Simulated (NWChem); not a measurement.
```
                  SMILES   formula  geometry optimised at
-  ---------------------  --------  ---------------------
A         [CH3][InH][Cl]   CH4ClIn          PBE0/def2-SVP
B     [CH3][Y]([Cl])[Cl]   CH3Cl2Y          PBE0/def2-SVP
C  [In]([Cl])([Cl])[CH3]  CH3Cl2In          PBE0/def2-SVP
D    [CH3][La]([Cl])[Cl]  CH3Cl2La          PBE0/def2-SVP
```

**Question.** Rank by static isotropic polarisability, lowest first, as NWChem gives it at PBE0/def2-SVPD; def2 core potentials past Kr.

**Answer.** A (64.7 bohr³), C (77.4 bohr³), B (80.4 bohr³), D (90.9 bohr³)
